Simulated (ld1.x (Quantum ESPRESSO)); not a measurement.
# PBE TM dataset for protactinium, scalar-relativistic all-electron reference.

| Item | Value |
| --- | --- |
| Element | Pa (Z = 91) |
| Generator | ld1.x (Quantum ESPRESSO) 7.5 |
| Type | norm-conserving Troullier–Martins (Kleinman–Bylander form) |
| Functional | PBE |
| Relativity | scalar-relativistic |
| Frozen core | [Xe] 4f14 5d10 6s2 |
| Valence charge | 11 |
| Reference configuration | 5f2 6p6 6d1 7s1.5 7p0 (charge +0.5) |
| Partial waves | 7s (bound): rc 2.55 bohr; 6p (bound): rc 2.65 bohr; 5f (bound): rc 1.35 bohr; 6d (bound): rc 2.65 bohr |
| Local potential | the d channel |
| Core correction | Bessel-smoothed model core inside 0.75 bohr |

All-electron outer shells of the reference configuration (PBE, scalar-relativistic, ld1.x):

| shell | level (eV) | outermost node (bohr) | outermost maximum (bohr) |
| --- | --- | --- | --- |
| 5d | -95.94 | 0.43 | 0.82 |
| 6s | -48.52 | 0.80 | 1.39 |
| 6p | -25.25 | 0.91 | 1.65 |
| 7s | -6.57 | 1.79 | 3.50 |
| 5f | -5.18 | 0.45 | 1.11 |
| 6d | -4.98 | 1.10 | 2.43 |
| 7p | -3.14 | 2.25 | 4.72 |

Calculated quality:

| Quantity | Value |
| --- | --- |
| Cutoffs needed | 100 Ry and 120 Ry (the cutoffs (Ry, on a coarse ladder) from which the occupation-weighted sum of valence levels, in a spherical-Bessel basis at the reference potential, stays within 10 and 1 mRy of its value at 400 Ry) |
| Ghost test | ghost state, extra bound levels that the all-electron valence spectrum of the same l lacks: s at -6.8 eV; a true bound ghost makes a file unfit for plane-wave use (spherical-Bessel basis up to 400 Ry, 20 bohr box) |
| Configuration tests | 4 of 7 tests not solved or not reliable; not counted: 5f3 6p6 6d0 7s2 7p0 (solver errors, printed error -776 eV); 5f2 6p6 6d1 7s2 7p0 (solver errors, printed error -775 eV); 5f2 6p6 6d2 7s1 7p0 (solver errors, printed error -769 eV); 1 more |

Generation and tests took about 5.6 s on one core of a shared server CPU.
